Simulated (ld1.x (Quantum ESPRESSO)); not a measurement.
## Logarithmic derivatives: Rb (Z = 37), TM

rubidium (Rb), norm-conserving Troullier–Martins (Kleinman–Bylander form), made with ld1.x (Quantum ESPRESSO) 7.5 (PBE, fully relativistic). Core [Ar] 3d10, reference 4s2 4p6 5s0.75 5p0.25. Waves: 4p (bound): rc 1.90 bohr; 4d channel at 0.2 Ry: rc 2.25 bohr; 4s (bound): rc 2.25 bohr. Local part: the s channel. Core correction: a·sin(br)/r model core inside 1.00 bohr.

Open shells are filled in proportion to 2j + 1 (rel_dist='average').

Occupied shells without a wave of their own: 5p, 5s. They enter only through the test configuration that unscreens the potential, and ld1.x also counts them in the model core charge.

The phase is arctan(r·u′/u) with u = r·R(r), unwrapped; energies in Ry, scanned from -4 to 5 Ry. A pole is an energy at which the radial function vanishes at the test radius. The pseudo phase is shifted by a multiple of π to meet the all-electron one at the reference energy, and phase errors are pseudo minus all-electron; the curves can meet again beyond the range given. Levels narrower than the energy grid can be missing from the lists of poles.

```tsv
channel	radius (bohr)	reference energy (Ry)	poles, all-electron	poles, pseudo	unbroken range about the reference energy with phases within 0.05 rad	phase error 1 Ry above the reference energy (rad)
s	2.45	-2.37	-2.00	-2.01, 3.57	below -0.5	-0.015
p1/2	2.45	-1.24	-0.60	-0.63	below 0.6	-0.016
p3/2	2.45	-1.18	-0.49	-0.53	below 0.4	-0.021
d3/2	2.45	0.20	1.90	2.12	below 2.6	+0.018
d5/2	2.45	0.20	1.92	2.12	below 2.8	+0.016
```

ld1.x takes every shell without a wave as core, so the model core holds the 5p, 5s electrons as well and exchange and correlation see them twice. This cancels in the reference configuration, but the file is broken for other ones, and its errors say nothing about a proper core correction.

Phases in the d5/2 channel:

```
E (Ry)  all-electron  pseudo
 -4.00         1.362   1.364
 -3.76         1.355   1.357
 -3.52         1.347   1.350
 -3.28         1.339   1.341
 -3.04         1.329   1.332
 -2.80         1.318   1.321
 -2.56         1.306   1.309
 -2.32         1.291   1.294
 -2.08         1.274   1.277
 -1.84         1.253   1.257
 -1.60         1.228   1.232
 -1.36         1.195   1.200
 -1.12         1.153   1.158
 -0.88         1.095   1.100
 -0.64         1.010   1.016
 -0.40         0.877   0.882
 -0.16         0.644   0.647
  0.08         0.214   0.215
  0.32        -0.409  -0.407
  0.56        -0.900  -0.893
  0.80        -1.172  -1.161
  1.04        -1.326  -1.312
  1.28        -1.423  -1.406
  1.52        -1.491  -1.471
  1.76        -1.542  -1.518
  2.00        -1.583  -1.555
  2.24        -1.619  -1.586
  2.48        -1.651  -1.612
  2.72        -1.681  -1.635
  2.96        -1.712  -1.656
  3.20        -1.745  -1.676
  3.44        -1.782  -1.695
  3.68        -1.825  -1.715
  3.92        -1.877  -1.734
  4.16        -1.946  -1.755
  4.40        -2.042  -1.778
  4.64        -2.188  -1.802
  4.88        -2.427  -1.830
```

Time and hardware: the calculation behind this took 1.9 s on one thread (processor not recorded).
